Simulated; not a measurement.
Single points on C₃₇H₂₀N₄ORu⁺, that is RuCO tetrabenzoporphyrin with one electron fewer.

```yaml
crystal:
  periodic: [false, false, false]
  atoms:
    - {symbol: C, position_ang: [0.695904, 6.685326, -0.120453]}
    - {symbol: C, position_ang: [-0.719122, 6.682977, -0.120613]}
    - {symbol: C, position_ang: [-1.437844, 5.481930, -0.097852]}
    - {symbol: C, position_ang: [-0.716530, 4.275281, -0.071493]}
    - {symbol: C, position_ang: [0.701309, 4.277632, -0.071443]}
    - {symbol: C, position_ang: [1.418611, 5.486674, -0.097605]}
    - {symbol: C, position_ang: [1.113050, 2.882461, -0.044006]}
    - {symbol: C, position_ang: [2.434996, 2.443465, -0.040099]}
    - {symbol: C, position_ang: [2.878358, 1.122979, -0.044692]}
    - {symbol: N, position_ang: [2.066962, 0.003285, -0.035639]}
    - {symbol: C, position_ang: [2.882055, -1.113709, -0.045596]}
    - {symbol: C, position_ang: [2.443039, -2.435649, -0.041612]}
    - {symbol: C, position_ang: [1.122558, -2.879032, -0.045292]}
    - {symbol: N, position_ang: [0.002860, -2.067664, -0.035761]}
    - {symbol: C, position_ang: [-1.114138, -2.882760, -0.044777]}
    - {symbol: C, position_ang: [-2.436074, -2.443719, -0.040108]}
    - {symbol: C, position_ang: [-2.879480, -1.123240, -0.043639]}
    - {symbol: N, position_ang: [-2.068086, -0.003555, -0.034653]}
    - {symbol: C, position_ang: [-2.883165, 1.113455, -0.043152]}
    - {symbol: C, position_ang: [-2.444122, 2.435385, -0.039265]}
    - {symbol: C, position_ang: [-1.123638, 2.878753, -0.043857]}
    - {symbol: N, position_ang: [-0.003946, 2.067360, -0.034731]}
    - {symbol: C, position_ang: [-4.278362, 0.701741, -0.069537]}
    - {symbol: C, position_ang: [-5.487416, 1.419076, -0.094108]}
    - {symbol: C, position_ang: [-6.686114, 0.696404, -0.115564]}
    - {symbol: C, position_ang: [-6.683791, -0.718622, -0.115938]}
    - {symbol: C, position_ang: [-5.482732, -1.437379, -0.094848]}
    - {symbol: C, position_ang: [-4.276032, -0.716105, -0.069882]}
    - {symbol: C, position_ang: [-0.702392, -4.277936, -0.072263]}
    - {symbol: C, position_ang: [-1.419659, -5.487010, -0.097932]}
    - {symbol: C, position_ang: [-0.696916, -6.685655, -0.120185]}
    - {symbol: C, position_ang: [0.718111, -6.683277, -0.120304]}
    - {symbol: C, position_ang: [1.436799, -5.482200, -0.098234]}
    - {symbol: C, position_ang: [0.715453, -4.275562, -0.072477]}
    - {symbol: C, position_ang: [4.277219, -0.701968, -0.073456]}
    - {symbol: C, position_ang: [5.486243, -1.419268, -0.100486]}
    - {symbol: C, position_ang: [6.684894, -0.696555, -0.123265]}
    - {symbol: C, position_ang: [6.682556, 0.718473, -0.122500]}
    - {symbol: C, position_ang: [5.481522, 1.437192, -0.098997]}
    - {symbol: C, position_ang: [4.274873, 0.715871, -0.072773]}
    - {symbol: H, position_ang: [1.233784, 7.645248, -0.138544]}
    - {symbol: H, position_ang: [-1.260180, 7.641107, -0.138876]}
    - {symbol: H, position_ang: [-2.538491, 5.490252, -0.099274]}
    - {symbol: H, position_ang: [2.519227, 5.498663, -0.098767]}
    - {symbol: H, position_ang: [3.210798, 3.221831, -0.047602]}
    - {symbol: H, position_ang: [3.221386, -3.211458, -0.049580]}
    - {symbol: H, position_ang: [-3.211868, -3.222076, -0.047455]}
    - {symbol: H, position_ang: [-3.222488, 3.211177, -0.046486]}
    - {symbol: H, position_ang: [-5.499369, 2.519690, -0.095002]}
    - {symbol: H, position_ang: [-7.646046, 1.234315, -0.132282]}
    - {symbol: H, position_ang: [-7.641957, -1.259659, -0.132957]}
    - {symbol: H, position_ang: [-5.491085, -2.538026, -0.096379]}
    - {symbol: H, position_ang: [-2.520273, -5.499030, -0.099131]}
    - {symbol: H, position_ang: [-1.234770, -7.645600, -0.137787]}
    - {symbol: H, position_ang: [1.259202, -7.641402, -0.137952]}
    - {symbol: H, position_ang: [2.537448, -5.490479, -0.099593]}
    - {symbol: H, position_ang: [5.498209, -2.519882, -0.102408]}
    - {symbol: H, position_ang: [7.644806, -1.234427, -0.142028]}
    - {symbol: H, position_ang: [7.640685, 1.259539, -0.140638]}
    - {symbol: H, position_ang: [5.489858, 2.537843, -0.099697]}
    - {symbol: Ru, position_ang: [-0.000540, -0.000208, 0.122485]}
    - {symbol: C, position_ang: [-0.000675, -0.001120, 1.897202]}
    - {symbol: O, position_ang: [-0.001073, -0.001954, 3.068640]}
basis:
  gaussian: {orbitals: def2-SVP, fitting: {mean_field: def2-universal-jkfit}, initial_orbitals: start.molden}
total_charge: 1
magnetization: {spin_polarized: true, initial_magnetization: 1}
hamiltonian: {xc: pbe, dispersion: d4}
scf: {omitted_lower_state_checks: [starts]}
output: {orbitals: {seedname: orbitals}}
```

The file start.molden holds the orbitals of an earlier run on this structure, at another level or in another basis.

```sh
$ dft run in.yaml --threads 5 --pin off --events-out ev --progress --plain --max-ram 66560MiB --backend cuda --devices 0, --max-vram 37GiB
```

Output, abridged:

```
Functional definition: PBE
3775 factors; integrals over basis functions are off by at most 2.1e-1 eV
mean field evaluation 1: about -49194.4691 eV, gradient 1.2e1 eV
mean field evaluation 2: about -49195.1501 eV, gradient 6.9e-1 eV
mean field evaluation 4: about -49195.1657 eV, gradient 2.1e-2 eV
mean field evaluation 8: about -49195.1657 eV, gradient 7.1e-5 eV
mean field -49195.16570138 eV, -1807.8889938446 hartree, gradient 3.2e-5 eV, S^2 0.756846; 0 other end points of the search recorded, 0 dependent functions left out
reference -49195.16579969 eV, -1807.8889974575 hartree; 147, 146 occupied and 572, 573 virtual orbitals, 3775 factors
Total energy: -49198.56545125 eV, -1808.0139323480 hartree
Checks for a lower state left out: starts
```

It took 23 s on 5 threads of AMD EPYC 7R13 on a shared host and a share (37 GiB) of an NVIDIA H100 80GB HBM3, peak host memory 1.5 GiB.

The first input with `hamiltonian: {xc: r2scan, dispersion: d4}` (abridged; 23 s):

```
Functional definition: r2SCAN
mean field -49225.76538884 eV, -1809.0135116176 hartree, gradient 6.0e-5 eV, S^2 0.782091
Total energy: -49226.80172293 eV, -1809.0515961929 hartree
Checks for a lower state left out: starts
```

As the first input, with `gaussian: {orbitals: def2-SVP, fitting: {mean_field: def2-universal-jkfit}}`, `hamiltonian: {xc: pbe0, dispersion: d4}` (abridged; 31 s):

```
Functional definition: PBE0
mean field evaluation 16: about -49196.0385 eV, gradient 3.4e-3 eV
mean field -49196.03851467 eV, -1807.9210691414 hartree, gradient 5.3e-5 eV, S^2 0.798975
Total energy: -49199.00555951 eV, -1808.0301060283 hartree
Checks for a lower state left out: starts
```

Geometry: PBE-D4/def2-SVP, that of the neutral singlet.

In the def2 sets Ru takes a core potential; there is no spin–orbit coupling. Single mean-field runs in def2-SVP are fitted with def2-universal-jkfit.
